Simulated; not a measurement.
Relaxation path of Si(Me)3(OH) (intended: SMILES C[Si](C)(C)O) (positions of C4 and O5 exchanged). Method: PBE0/def2-TZVP, restricted as run.

SMILES: C[Si](C)(O)C
```xyz
15

C     -0.2275     1.2451    -1.2966
Si    -0.1851     0.0863     0.2202
C     -0.9848    -1.5903    -0.1675
C     -1.1199     0.6847     1.4301
O      1.6212    -0.1186     0.7992
H      0.3295     0.8333    -2.1311
H      0.1994     2.2191    -1.0708
H     -1.2476     1.4066    -1.6327
H     -0.9782    -2.2375     0.7040
H     -0.4599    -2.1043    -0.9667
H     -2.0179    -1.4667    -0.4758
H      2.2375    -0.5744     0.0312
H      2.0736     0.8363     1.0509
H      1.6795    -0.7503     1.6816
H     -0.9199     1.5306     1.8242
```
Charge 0, spin multiplicity 1.

Energy above the end point at the optimiser's evaluations (trial steps that it rejected included):

| evaluation | kcal/mol |
|---|---|
| 1 | 206.70 |
| 3 | 159.45 |
| 6 | 124.26 |
| 8 | 91.08 |
| 11 | 30.73 |
| 13 | 14.03 |
| 16 | 2.70 |
| 18 | 1.03 |
| 21 | 0.41 |
| 23 | 0.19 |
| 26 | 0.11 |
| 28 | 0.12 |
| 31 | 0.10 |
| 33 | 0.05 |
| 36 | 0.02 |
| 38 | 0.01 |
| 41 | 0.01 |
| 43 | 0.00 |
| 46 | 0.00 |
| 48 | 0.00 |

Distances along the way (Å):

```
evaluation  C4–H13  Si2–O5  C4–H12  O5–H15
----------  ------  ------  ------  ------
1             3.22    1.91    3.85    3.20
10            2.55    2.99    3.57    3.16
19            2.38    3.46    3.81    3.94
29            2.35    3.34    3.79    3.78
38            2.42    3.15    3.81    3.77
48            2.41    3.12    3.80    3.76
```

Outcome: it ends as a complex of C3H8Si + H2O (closest contact C4···H13 2.4 Å), SMILES C=[Si](C)C.O; minimum of the loosely bound pieces (C1). Distances between the pieces and their soft modes are only loosely converged. Another start of this set ends 72.0 kcal/mol lower at this level (the intended structure, SMILES C[Si](C)(C)O; Cs).
